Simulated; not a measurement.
Spin polarisation of the 5f11 shell in neutral einsteinium. Start: [Rn] 5f(up 5.5, down 5.5) 7s2; electrons of 5f are moved from spin down to spin up, other shells keep equal spins. All-electron calculation, scalar-relativistic Kohn-Sham, r2SCAN, spin-polarised, spherical densities, finite nucleus; meta-GGA in the generalised Kohn-Sham scheme; Fermi nuclear charge, rms radius of each element as measured or else 0.836 A^(1/3) + 0.57 fm. Program: a radial shooting solver on a logarithmic mesh with Libxc functionals. Estimate the energy gained and the exchange splitting at a moment of 3 Bohr magnetons.

Answer. At moment 3 the spin-polarisation energy is -1.723 eV and the 5f exchange splitting 2.297 eV, that is 0.766 eV per Bohr magneton; E = -I m^2/4 would give I = 0.766 eV.

Time and hardware: of two timed runs behind this, the shorter needed 0.36 s of wall time and the longer 0.55 s, on one thread (processor not recorded).
